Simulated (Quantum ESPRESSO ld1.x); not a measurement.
ld1.x (Quantum ESPRESSO 7.5) input

```
 &input
    atom='Pa',
    iswitch=1,
    rel=1,
    lsd=1,
    dft='SLA-VWN',
    config='[Rn] 7s0 5f0',
    verbosity='high',
    prefix='ld1',
    max_out_wfc=37,
    file_charge='ld1.rho',
 /
```

Command: `OMP_NUM_THREADS=1 ld1.x < ld1.in > ld1.out`

Output:

```
     Program LD1 v.7.5 starts

     --------------------------- All-electron run ----------------------------

     scalar relativistic calculation

     atomic number is 91.00
     dft =SLA-VWN   lsd =1 sic =0 latt =0  beta=0.20 tr2=1.0E-14
     Exchange-correlation= SLA-VWN
                           (   1   2   0   0   0   0   0)
     mesh =2141 r(mesh) = 100.39782 a.u. xmin = -8.00 dx = 0.00800
     1 Ry =  13.60569312 eV, c = 137.03599908

     n l     nl                  e(Ry)          e(Ha)          e(eV)
     1 0     1S 1( 1.00)   -8307.246073747   -4153.623036874-113025.8407766
     2 0     2S 1( 1.00)   -1550.179221503    -775.089610751 -21091.2627734
     2 1     2P 1( 3.00)   -1293.036355529    -646.518177765 -17592.6558502
     3 0     3S 1( 1.00)    -392.968695335    -196.484347668  -5346.6114757
     3 1     3P 1( 3.00)    -321.431669077    -160.715834539  -4373.3006495
     4 0     4S 1( 1.00)    -102.400455387     -51.200227694  -1393.2291717
     4 1     4P 1( 3.00)     -79.026795678     -39.513397839  -1075.2143305
     3 2     3D 1( 5.00)    -258.426253372    -129.213126686  -3516.0682983
     5 0     5S 1( 1.00)     -25.761338482     -12.880669241   -350.5008658
     5 1     5P 1( 3.00)     -18.543250308      -9.271625154   -252.2937732
     4 2     4D 1( 5.00)     -55.202738599     -27.601369300   -751.0715209
     6 0     6S 1( 1.00)      -7.075390771      -3.537695386    -96.2655956
     5 2     5D 1( 5.00)     -10.863960357      -5.431980179   -147.8117107
     4 3     4F 1( 7.00)     -29.807499488     -14.903749744   -405.5516908
     6 1     6P 1( 3.00)      -5.162515958      -2.581257979    -70.2396079
     7 0     7S 1( 0.00)      -2.874308579      -1.437154289    -39.1069605
     5 3     5F 1( 0.00)      -3.919688164      -1.959844082    -53.3300743
     1 0     1S 2( 1.00)   -8307.246073747   -4153.623036874-113025.8407766
     2 0     2S 2( 1.00)   -1550.179221503    -775.089610751 -21091.2627734
     2 1     2P 2( 3.00)   -1293.036355529    -646.518177765 -17592.6558502
     3 0     3S 2( 1.00)    -392.968695335    -196.484347668  -5346.6114757
     3 1     3P 2( 3.00)    -321.431669077    -160.715834539  -4373.3006495
     4 0     4S 2( 1.00)    -102.400455387     -51.200227694  -1393.2291717
     4 1     4P 2( 3.00)     -79.026795678     -39.513397839  -1075.2143305
     3 2     3D 2( 5.00)    -258.426253372    -129.213126686  -3516.0682983
     5 0     5S 2( 1.00)     -25.761338482     -12.880669241   -350.5008658
     5 1     5P 2( 3.00)     -18.543250308      -9.271625154   -252.2937732
     4 2     4D 2( 5.00)     -55.202738599     -27.601369300   -751.0715209
     6 0     6S 2( 1.00)      -7.075390771      -3.537695386    -96.2655956
     5 2     5D 2( 5.00)     -10.863960357      -5.431980179   -147.8117107
     4 3     4F 2( 7.00)     -29.807499488     -14.903749744   -405.5516908
     6 1     6P 2( 3.00)      -5.162515958      -2.581257979    -70.2396079
     7 0     7S 2( 0.00)      -2.874308579      -1.437154289    -39.1069605
     5 3     5F 2( 0.00)      -3.919688164      -1.959844082    -53.3300743

     final scf error:  1.4E-15 reached in  24 iterations

     Etot =  -54376.211750 Ry,  -27188.105875 Ha, -739826.050266 eV
     Total magnetization:    0.00 Bohr mag.

     Ekin =   63727.046512 Ry,   31863.523256 Ha,  867050.638471 eV
     Encl = -137141.773691 Ry,  -68570.886846 Ha,-1865908.887187 eV
     Eh   =   19932.971407 Ry,    9966.485704 Ha,  271201.891996 eV
     Exc  =    -894.455978 Ry,    -447.227989 Ha,  -12169.693545 eV

     normalization and overlap integrals

     s(1S/1S) =  1.000000  <r> =   0.0139  <r2> =    0.0003  r(max) =   0.0083
     s(1S/2S) = -0.052712
     s(1S/3S) = -0.023052
     s(1S/4S) = -0.011695
     s(1S/5S) = -0.005853
     s(1S/6S) = -0.002743
     s(1S/7S) = -0.001428
     s(2S/2S) =  1.000000  <r> =   0.0582  <r2> =    0.0040  r(max) =   0.0491
     s(2S/3S) = -0.015157
     s(2S/4S) = -0.007310
     s(2S/5S) = -0.003615
     s(2S/6S) = -0.001690
     s(2S/7S) = -0.000879
     s(2P/2P) =  1.000000  <r> =   0.0541  <r2> =    0.0036  r(max) =   0.0418
     s(2P/3P) = -0.011453
     s(2P/4P) = -0.005264
     s(2P/5P) = -0.002492
     s(2P/6P) = -0.001099
     s(3S/3S) =  1.000000  <r> =   0.1503  <r2> =    0.0259  r(max) =   0.1388
     s(3S/4S) = -0.005424
     s(3S/5S) = -0.002578
     s(3S/6S) = -0.001194
     s(3S/7S) = -0.000620
     s(3P/3P) =  1.000000  <r> =   0.1543  <r2> =    0.0276  r(max) =   0.1410
     s(3P/4P) = -0.004460
     s(3P/5P) = -0.002029
     s(3P/6P) = -0.000888
     s(4S/4S) =  1.000000  <r> =   0.3260  <r2> =    0.1199  r(max) =   0.3089
     s(4S/5S) = -0.001881
     s(4S/6S) = -0.000849
     s(4S/7S) = -0.000438
     s(4P/4P) =  1.000000  <r> =   0.3508  <r2> =    0.1397  r(max) =   0.3293
     s(4P/5P) = -0.001513
     s(4P/6P) = -0.000646
     s(3D/3D) =  1.000000  <r> =   0.1403  <r2> =    0.0230  r(max) =   0.1155
     s(3D/4D) = -0.003280
     s(3D/5D) = -0.001322
     s(5S/5S) =  1.000000  <r> =   0.6804  <r2> =    0.5172  r(max) =   0.6448
     s(5S/6S) = -0.000558
     s(5S/7S) = -0.000283
     s(5P/5P) =  1.000000  <r> =   0.7653  <r2> =    0.6569  r(max) =   0.7154
     s(5P/6P) = -0.000416
     s(4D/4D) =  1.000000  <r> =   0.3644  <r2> =    0.1528  r(max) =   0.3346
     s(4D/5D) = -0.001099
     s(6S/6S) =  1.000000  <r> =   1.4492  <r2> =    2.3348  r(max) =   1.3568
     s(6S/7S) = -0.000164
     s(5D/5D) =  1.000000  <r> =   0.8976  <r2> =    0.9134  r(max) =   0.8131
     s(4F/4F) =  1.000000  <r> =   0.3621  <r2> =    0.1538  r(max) =   0.2897
     s(4F/5F) = -0.000567
     s(6P/6P) =  1.000000  <r> =   1.7118  <r2> =    3.2619  r(max) =   1.5796
     s(7S/7S) =  1.000000  <r> =   2.8752  <r2> =    9.1463  r(max) =   2.7875
     s(5F/5F) =  1.000000  <r> =   1.3100  <r2> =    2.0136  r(max) =   1.0588
     s(1S/1S) =  1.000000  <r> =   0.0139  <r2> =    0.0003  r(max) =   0.0083
     s(1S/2S) = -0.052712
     s(1S/3S) = -0.023052
     s(1S/4S) = -0.011695
     s(1S/5S) = -0.005853
     s(1S/6S) = -0.002743
     s(1S/7S) = -0.001428
     s(2S/2S) =  1.000000  <r> =   0.0582  <r2> =    0.0040  r(max) =   0.0491
     s(2S/3S) = -0.015157
     s(2S/4S) = -0.007310
     s(2S/5S) = -0.003615
     s(2S/6S) = -0.001690
     s(2S/7S) = -0.000879
     s(2P/2P) =  1.000000  <r> =   0.0541  <r2> =    0.0036  r(max) =   0.0418
     s(2P/3P) = -0.011453
     s(2P/4P) = -0.005264
     s(2P/5P) = -0.002492
     s(2P/6P) = -0.001099
     s(3S/3S) =  1.000000  <r> =   0.1503  <r2> =    0.0259  r(max) =   0.1388
     s(3S/4S) = -0.005424
     s(3S/5S) = -0.002578
     s(3S/6S) = -0.001194
     s(3S/7S) = -0.000620
     s(3P/3P) =  1.000000  <r> =   0.1543  <r2> =    0.0276  r(max) =   0.1410
     s(3P/4P) = -0.004460
     s(3P/5P) = -0.002029
     s(3P/6P) = -0.000888
     s(4S/4S) =  1.000000  <r> =   0.3260  <r2> =    0.1199  r(max) =   0.3089
     s(4S/5S) = -0.001881
     s(4S/6S) = -0.000849
     s(4S/7S) = -0.000438
     s(4P/4P) =  1.000000  <r> =   0.3508  <r2> =    0.1397  r(max) =   0.3293
     s(4P/5P) = -0.001513
     s(4P/6P) = -0.000646
     s(3D/3D) =  1.000000  <r> =   0.1403  <r2> =    0.0230  r(max) =   0.1155
     s(3D/4D) = -0.003280
     s(3D/5D) = -0.001322
     s(5S/5S) =  1.000000  <r> =   0.6804  <r2> =    0.5172  r(max) =   0.6448
     s(5S/6S) = -0.000558
     s(5S/7S) = -0.000283
     s(5P/5P) =  1.000000  <r> =   0.7653  <r2> =    0.6569  r(max) =   0.7154
     s(5P/6P) = -0.000416
     s(4D/4D) =  1.000000  <r> =   0.3644  <r2> =    0.1528  r(max) =   0.3346
     s(4D/5D) = -0.001099
     s(6S/6S) =  1.000000  <r> =   1.4492  <r2> =    2.3348  r(max) =   1.3568
     s(6S/7S) = -0.000164
     s(5D/5D) =  1.000000  <r> =   0.8976  <r2> =    0.9134  r(max) =   0.8131
     s(4F/4F) =  1.000000  <r> =   0.3621  <r2> =    0.1538  r(max) =   0.2897
     s(4F/5F) = -0.000567
     s(6P/6P) =  1.000000  <r> =   1.7118  <r2> =    3.2619  r(max) =   1.5796
     s(7S/7S) =  1.000000  <r> =   2.8752  <r2> =    9.1463  r(max) =   2.7875
     s(5F/5F) =  1.000000  <r> =   1.3100  <r2> =    2.0136  r(max) =   1.0588

     ------------------------ End of All-electron run ------------------------
```

Run on one thread of a shared host, so times are rough (Intel(R) Xeon(R) Processor @ 2.60GHz): 0.89 s of CPU time, 0.94 s wall, 24 iterations on 2141 mesh points.
